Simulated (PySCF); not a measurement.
## Atomic charges against the basis set

C₂H₅AsSi.
SMILES with atom numbers: `[CH:1]#[C:2][SiH2:3][AsH2:4]` (hydrogens: H5 on C1; H6, H7 on Si3; H8, H9 on As4)

PBE0 throughout (PySCF), one geometry, spherical d and f functions. Geometry: PBE0-D3(BJ)/def2-SVP, one conformer, isolated molecule. The calculation is non-relativistic, for arsenic too. Atoms taken as equivalent share a column and are averaged.

Mulliken charges (e):

```csv
basis,functions,C1,C2,Si3,As4,H5,H6/H7,H8/H9
STO-3G,42,-0.144,-0.236,+0.502,+0.086,+0.114,-0.100,-0.061
pcSseg-0,66,-0.362,-0.397,+0.564,-0.180,+0.287,-0.009,+0.053
6-31G,68,-0.321,-0.241,+0.453,+0.070,+0.266,-0.073,-0.040
6-31G*,88,-0.189,-0.170,+0.304,-0.196,+0.239,-0.050,+0.057
cc-pVDZ,98,-0.136,-0.026,+0.219,-0.050,+0.025,-0.028,+0.012
def2-SVP,103,-0.222,-0.033,+0.350,-0.070,+0.053,-0.043,+0.004
aug-cc-pVDZ,154,+1.391,-0.897,-0.496,-0.648,-0.452,+0.265,+0.285
def2-TZVP,177,-0.217,-0.140,+0.212,-0.176,+0.185,-0.005,+0.074
cc-pVTZ,207,-0.095,-0.218,+0.226,-0.030,+0.160,-0.020,-0.002
```

IAO charges (e):

```json
{"basis": "STO-3G", "functions": "42", "C1": "-0.155", "C2": "-0.310", "Si3": "+0.532", "As4": "+0.143", "H5": "+0.156", "H6/H7": "-0.104", "H8/H9": "-0.079"}
{"basis": "pcSseg-0", "functions": "66", "C1": "-0.161", "C2": "-0.298", "Si3": "+0.411", "As4": "-0.034", "H5": "+0.196", "H6/H7": "-0.056", "H8/H9": "-0.001"}
{"basis": "6-31G", "functions": "68", "C1": "-0.177", "C2": "-0.291", "Si3": "+0.420", "As4": "+0.003", "H5": "+0.204", "H6/H7": "-0.062", "H8/H9": "-0.017"}
{"basis": "6-31G*", "functions": "88", "C1": "-0.166", "C2": "-0.329", "Si3": "+0.558", "As4": "-0.039", "H5": "+0.200", "H6/H7": "-0.099", "H8/H9": "-0.013"}
{"basis": "cc-pVDZ", "functions": "98", "C1": "-0.177", "C2": "-0.324", "Si3": "+0.548", "As4": "-0.025", "H5": "+0.203", "H6/H7": "-0.096", "H8/H9": "-0.016"}
{"basis": "def2-SVP", "functions": "103", "C1": "-0.168", "C2": "-0.324", "Si3": "+0.556", "As4": "-0.024", "H5": "+0.197", "H6/H7": "-0.101", "H8/H9": "-0.018"}
{"basis": "aug-cc-pVDZ", "functions": "154", "C1": "-0.188", "C2": "-0.323", "Si3": "+0.552", "As4": "-0.032", "H5": "+0.208", "H6/H7": "-0.095", "H8/H9": "-0.013"}
{"basis": "def2-TZVP", "functions": "177", "C1": "-0.184", "C2": "-0.335", "Si3": "+0.586", "As4": "-0.031", "H5": "+0.208", "H6/H7": "-0.106", "H8/H9": "-0.016"}
{"basis": "cc-pVTZ", "functions": "207", "C1": "-0.184", "C2": "-0.332", "Si3": "+0.573", "As4": "-0.030", "H5": "+0.209", "H6/H7": "-0.102", "H8/H9": "-0.016"}
```

Hirshfeld charges (e):

| basis | functions | C1 | C2 | Si3 | As4 | H5 | H6/H7 | H8/H9 |
| --- | --- | --- | --- | --- | --- | --- | --- | --- |
| STO-3G | 42 | -0.102 | -0.166 | +0.370 | +0.024 | +0.074 | -0.071 | -0.029 |
| pcSseg-0 | 66 | -0.081 | -0.170 | +0.281 | +0.063 | +0.102 | -0.066 | -0.031 |
| 6-31G | 68 | -0.082 | -0.163 | +0.262 | +0.049 | +0.106 | -0.061 | -0.025 |
| 6-31G* | 88 | -0.077 | -0.158 | +0.266 | +0.018 | +0.107 | -0.064 | -0.014 |
| cc-pVDZ | 98 | -0.082 | -0.160 | +0.278 | +0.050 | +0.102 | -0.069 | -0.025 |
| def2-SVP | 103 | -0.080 | -0.159 | +0.283 | +0.048 | +0.102 | -0.071 | -0.026 |
| aug-cc-pVDZ | 154 | -0.083 | -0.166 | +0.281 | +0.051 | +0.101 | -0.067 | -0.025 |
| def2-TZVP | 177 | -0.081 | -0.164 | +0.276 | +0.050 | +0.102 | -0.068 | -0.024 |
| cc-pVTZ | 207 | -0.081 | -0.160 | +0.276 | +0.048 | +0.102 | -0.067 | -0.026 |

ESP-fitted charges (e):

| basis | functions | C1 | C2 | Si3 | As4 | H5 | H6/H7 | H8/H9 |
| --- | --- | --- | --- | --- | --- | --- | --- | --- |
| STO-3G | 42 | -0.224 | -0.160 | +0.457 | -0.286 | +0.183 | -0.078 | +0.093 |
| pcSseg-0 | 66 | -0.218 | -0.264 | +0.504 | -0.307 | +0.265 | -0.090 | +0.101 |
| 6-31G | 68 | -0.265 | -0.179 | +0.413 | -0.249 | +0.267 | -0.078 | +0.085 |
| 6-31G* | 88 | -0.283 | -0.167 | +0.415 | -0.205 | +0.280 | -0.085 | +0.065 |
| cc-pVDZ | 98 | -0.296 | -0.146 | +0.359 | -0.160 | +0.279 | -0.070 | +0.052 |
| def2-SVP | 103 | -0.284 | -0.152 | +0.373 | -0.170 | +0.275 | -0.076 | +0.055 |
| aug-cc-pVDZ | 154 | -0.367 | -0.079 | +0.325 | -0.143 | +0.302 | -0.066 | +0.047 |
| def2-TZVP | 177 | -0.361 | -0.088 | +0.338 | -0.142 | +0.304 | -0.071 | +0.045 |
| cc-pVTZ | 207 | -0.351 | -0.097 | +0.342 | -0.147 | +0.299 | -0.071 | +0.047 |

Some averages cover members that differ in this geometry, most widely: H6/H7, ESP-fitted in 6-31G -0.097 to -0.060; H6/H7, ESP-fitted in 6-31G* -0.102 to -0.068; H6/H7, ESP-fitted in cc-pVTZ -0.087 to -0.055; H6/H7, ESP-fitted in aug-cc-pVDZ -0.082 to -0.050 e.

Problem. Which scheme is steadiest as the basis changes?

Solution. Largest range over the bases for any column: Hirshfeld 0.11 e, IAO 0.18 e, ESP-fitted 0.18 e, Mulliken 1.75 e. Hirshfeld charges move least and Mulliken charges most, counted in e. Without the minimal STO-3G basis the ranges are Hirshfeld 0.04, IAO 0.17, ESP-fitted 0.18, Mulliken 1.75 e.

Problem. How much do the charges still move between the two largest bases, def2-TZVP and cc-pVTZ?

Solution. At most, over all atoms: Mulliken 0.146 e, IAO 0.013 e, Hirshfeld 0.004 e, ESP-fitted 0.010 e.

Problem. What do the same runs give for the total energy, the frontier levels and the dipole moment?

Solution. 
| basis | energy (Eh) | HOMO (eV) | LUMO (eV) | μ (D) |
| --- | --- | --- | --- | --- |
| STO-3G | -2574.5216 | -4.85 | 4.07 | 1.29 |
| pcSseg-0 | -2600.9547 | -7.60 | -0.35 | 0.99 |
| 6-31G | -2603.5850 | -7.38 | -0.23 | 0.77 |
| 6-31G* | -2603.7152 | -7.37 | -0.23 | 0.64 |
| cc-pVDZ | -2604.0007 | -7.42 | -0.27 | 0.47 |
| def2-SVP | -2603.6042 | -7.47 | -0.30 | 0.52 |
| aug-cc-pVDZ | -2604.0071 | -7.50 | -0.61 | 0.41 |
| def2-TZVP | -2604.0687 | -7.50 | -0.48 | 0.44 |
| cc-pVTZ | -2604.1102 | -7.50 | -0.47 | 0.45 |

The dipole is fixed by the density alone, so its range of 0.88 D shows that the density itself changes with the basis, not only its division among atoms.

Cost: 9 timed runs behind this (inputs of 9 atoms) took 2.2 to 11 s of wall time each (median 4.3 s), on one thread of AMD EPYC 9R45 or Arm Neoverse V1. Of these: PBE0/pcSseg-0 NMR shielding, 2.2 s; PBE0/6-31G* NMR shielding, 3.6 s; PBE0/def2-SVP NMR shielding, 3.8 s; PBE0/6-31G NMR shielding, 5.4 s; PBE0/aug-cc-pVDZ NMR shielding, 7.1 s; PBE0/cc-pVTZ NMR shielding, 11 s. The times give a sense of scale, and aren't a controlled comparison. The hosts were shared with other jobs, which can slow a run.
